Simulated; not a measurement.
Reactions of C$_{2}$H$_{8}$Si$_{2}$, SMILES `[SiH3][SiH]1CC1`.

Program: an electronic-structure code. Geometries: PBE0-D4/def2-TZVP. ΔE: electronic, gas phase. CCSD(T)/CBS adds triple-zeta CCSD(T) − MP2 to the extrapolated MP2 energy (def2 sets, frozen cores). Functionals use def2-TZVPP. B3LYP here is the variant with VWN-RPA as its local correlation; programs differ in this. def2 core potentials past Kr. For Br, I, Sn outer-core shells are correlated without core-valence functions, which leaves a few kJ/mol of doubt a bond. Scalar relativity is left out up to krypton. Each species was taken in one conformer, which may not be the lowest. Close contacts that the SMILES don't draw, and that count in the energies: Al···F 2.00 Å in `FC[S][AlH2]`.

```
                                                                           reaction  CCSD/CBS(def2) (kJ/mol)  B3LYP-D4 (kJ/mol)  PBE-D4 (kJ/mol)  PBE0-D4 (kJ/mol)  CCSD(T)/CBS(def2) (kJ/mol)
           `[SiH3][SiH]1CC1` + `[SiH3]C1=CN1` → `[SiH3]C1=CN1[SiH3]` + `C1C[SiH2]1`                      -15                -18                0                -2                         -15
              `[SiH3][SiH]1CC1` + `FC[S][AlH2]` → `[AlH2][S][SiH3]` + `FC[SiH]1CC1`                      -74                -72              -62               -67                         -69
                  `[SiH3][SiH]1CC1` + `FC1C=C1Br` → `Br[SiH]1CC1` + `FC1C=C1[SiH3]`                     -166               -152             -132              -145                        -161
                       `[SiH3][SiH]1CC1` + `NB(N)O` → `NB(N)O[SiH3]` + `C1C[SiH2]1`                      -89                -86              -60               -68                         -84
`[SiH3][SiH]1CC1` + `[OH][SnH2][O][SiH3]` → `O[Si]1([SiH3])CC1` + `[SiH3][O][SnH3]`                      -47                -50              -42               -49                         -43
                `[SiH3][SiH]1CC1` + `BCB[SiH2]F` → `BC[SiH]1CC1` + `F[SiH2]B[SiH3]`                       26                 26               22                24                          24
              `[SiH3][SiH]1CC1` + `C[SiH](I)CF` → `FC[SiH]1CC1` + `C[SiH]([SiH3])I`                       14                 14               15                14                          15
                            `[SiH3][SiH]1CC1` + `CSBO` → `CS[SiH]1CC1` + `OB[SiH3]`                       48                 51               57                55                          50
                            `[SiH3][SiH]1CC1` + `S=CS` → `S[SiH]1CC1` + `[SiH3]C=S`                      -55                -37              -19               -30                         -50
            `[SiH3][SiH]1CC1` + `C[O][Zn][OH]` → `C[O][Zn][O][SiH3]` + `C1C[SiH2]1`                     -102                -95              -66               -78                         -96
```

Largest T1 diagnostic: 0.018, for `S=CS`.

Wall-clock times of runs on species here (5 to 14 atoms): PBE-D4/def2-TZVPP single point (28 runs), 1.1 to 4.5 s each on 2 to 4 threads, plus one NVIDIA H100 GPU for one of the runs; B3LYP-D4/def2-TZVPP single point (28 runs), 1.9 to 8.5 s each on 2 to 4 threads, plus one NVIDIA H100 GPU for one of the runs; PBE0-D4/def2-TZVP relaxation (28 runs), 11 to 72 s each on 2 to 4 threads, plus one NVIDIA H100 GPU for 2 of the runs; PBE0-D4/def2-TZVP vibrational analysis (19 runs), 35 s to 4.2 min each on 2 to 4 threads, plus one NVIDIA H100 GPU for one of the runs. They ran on various AMD EPYC, Arm Neoverse and Intel Xeon processors (where recorded). Some hosts and some GPUs were shared with other jobs. The program was a development build.
